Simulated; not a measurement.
H4Si2, SMILES `[SiH][SiH3]` (lower singlet) (charge 0, multiplicity 1). This singlet lies 0.57 eV below the relaxed triplet at the level frozen-core CCSD(T)/cc-pVTZ.

Cartesian coordinates (Å):
```xyz
6

Si     1.6692     0.8381     0.2371
Si    -0.5744     0.0952    -0.0508
H      2.1118    -0.6059     0.0116
H     -0.8564    -0.7492     1.1521
H     -1.5947     1.1787    -0.0887
H     -0.7555    -0.7570    -1.2614
```
Charge 0, spin multiplicity 1.

The restricted HF start is unstable towards unrestricted orbitals.

Problem. Give the natural occupations of the active orbitals, the CASSCF energy and the corrected energy for frozen-core fic-MRCISD+Q@CASSCF(2e,2o)/cc-pVTZ // PBE0-D3(BJ)/def2-TZVP.

Solution. 
```json
{
 "natural_occupations": "1.91, 0.09",
 "CASSCF energy": "-580.1623 Ha",
 "corrected_energy": "-580.4270 Ha",
 "weight_of_the_reference": "0.888"
}
```
